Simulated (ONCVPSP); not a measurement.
Pseudopotential generation for Xe (Z = 54): ONCV, PBE, fully relativistic.

ONCVPSP 4.0.1 input, shortened (lines: element, Z, core and valence counts, functional; n l f; lmax; l rc ep ncon nbas qcut; lloc lpopt rc5 dvloc0; l nproj debl; icmod fcfact rcfact), PBE, fully relativistic:

```
  Xe 54.00    9    2        4      upf
    1    0    2.00
    2    0    2.00
    2    1    6.00
    3    0    2.00
    3    1    6.00
    3    2   10.00
    4    0    2.00
    4    1    6.00
    4    2   10.00
    5    0    2.00
    5    1    5.75
    1
    0    0.70    0.00    3    8    7.50
    1    2.10    0.00    3    7    4.50
    4    5    0.65    2.00
    0    1    0.80
    1    2    2.20
    1    0.30    0.00
```

Open shells are filled in proportion to 2j + 1.

All-electron outer shells of the reference configuration (PBE, scalar-relativistic, ld1.x):

| shell | level (eV) | outermost node (bohr) | outermost maximum (bohr) |
| --- | --- | --- | --- |
| 4p | -143.65 | 0.36 | 0.69 |
| 4d | -61.76 | 0.34 | 0.75 |
| 5s | -21.98 | 0.85 | 1.63 |
| 5p | -10.33 | 0.92 | 1.91 |

(1) Does the generator finish with these settings?

Answers

(1) No. ONCVPSP 4.0.1 stopped with "oncvpsp_r: lschvkbb convergence ERROR, n= 1 l= 0": the bound-state solver with the separable projectors failed. The 5s radius of 0.70 bohr lies inside the outermost node of the all-electron wave at 0.85 bohr.

The ONCVPSP run behind this lasted 1 s of wall time on one thread (processor not recorded).
